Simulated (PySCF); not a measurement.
**Correlation energy of Te⁻ (tellurium, charge -1)**

[Kr] 4d10 5s2 5p5, 2P determinant. Calculation: PySCF 2.14, in dyall-av2z (22s16p12d, 130 functions); the non-relativistic Hamiltonian (point nucleus). Frozen: [Kr] 4d10; 7 electrons correlated; the 62 highest virtual orbitals of each spin left out.

```csv
level,correlation energy (mhartree)
CCSD,-105.35
(T),-3.02
CCSD(T),-108.37
```

Diagnostics: T1 = 0.012, D1 = 0.0269, largest double amplitude 0.038.

A non-relativistic calculation at this Z misses sizeable relativistic shifts.

Cost of the coupled-cluster step: of the order of 9 core-seconds, for 7 correlated electrons.

Iterations:

```
CC2 = 0
CCSD nocc = (np.int64(4), np.int64(3)), nmo = (45, 45)
frozen orbitals [[0, 1, 2, 3, 4, 5, 6, 7, 8, 9, 10, 11, 12, 13, 14, 15, 16, 17, 18, 19, 20, 21, 22, 68, 69, 70, 71, 72, 73, 74, 75, 76, 77, 78, 79, 80, 81, 82, 83, 84, 85, 86, 87, 88, 89, 90, 91, 92, 93, 94, 95, 96, 97, 98, 99, 100, 101, 102, 103, 104, 105, 106, 107, 108, 109, 110, 111, 112, 113, 114, 115, 116, 117, 118, 119, 120, 121, 122, 123, 124, 125, 126, 127, 128, 129], [0, 1, 2, 3, 4, 5, 6, 7, 8, 9, 10, 11, 12, 13, 14, 15, 16, 17, 18, 19, 20, 21, 22, 68, 69, 70, 71, 72, 73, 74, 75, 76, 77, 78, 79, 80, 81, 82, 83, 84, 85, 86, 87, 88, 89, 90, 91, 92, 93, 94, 95, 96, 97, 98, 99, 100, 101, 102, 103, 104, 105, 106, 107, 108, 109, 110, 111, 112, 113, 114, 115, 116, 117, 118, 119, 120, 121, 122, 123, 124, 125, 126, 127, 128, 129]]
max_cycle = 100
direct = 0
conv_tol = 1e-08
conv_tol_normt = 1e-06
diis_space = 8
diis_start_cycle = 0
Init t2, MP2 energy = -0.0909558485552834
Init E_corr(UCCSD) = -0.0909558485556451
cycle = 1  E_corr(UCCSD) = -0.101820367809846  dE = -0.0108645193  norm(t1,t2) = 0.0458317
cycle = 2  E_corr(UCCSD) = -0.104131147689904  dE = -0.00231077988  norm(t1,t2) = 0.0168145
cycle = 3  E_corr(UCCSD) = -0.105387643375208  dE = -0.00125649569  norm(t1,t2) = 0.00822187
cycle = 4  E_corr(UCCSD) = -0.105351757990904  dE = 3.58853843e-05  norm(t1,t2) = 0.00192865
cycle = 5  E_corr(UCCSD) = -0.105334174439065  dE = 1.75835518e-05  norm(t1,t2) = 0.000987753
cycle = 6  E_corr(UCCSD) = -0.10534408816868  dE = -9.91372962e-06  norm(t1,t2) = 0.000365553
cycle = 7  E_corr(UCCSD) = -0.105345254469993  dE = -1.16630131e-06  norm(t1,t2) = 0.000116895
cycle = 8  E_corr(UCCSD) = -0.105345299168041  dE = -4.46980483e-08  norm(t1,t2) = 3.05634e-05
cycle = 9  E_corr(UCCSD) = -0.105345282143505  dE = 1.70245362e-08  norm(t1,t2) = 7.57429e-06
cycle = 10  E_corr(UCCSD) = -0.105345274999884  dE = 7.1436216e-09  norm(t1,t2) = 2.28712e-06
cycle = 11  E_corr(UCCSD) = -0.105345279885774  dE = -4.88589057e-09  norm(t1,t2) = 5.34921e-07
UCCSD converged
E(UCCSD) = -6611.928958403852  E_corr = -0.1053452798857741
UCCSD(T) correction = -0.00301806708393448
```
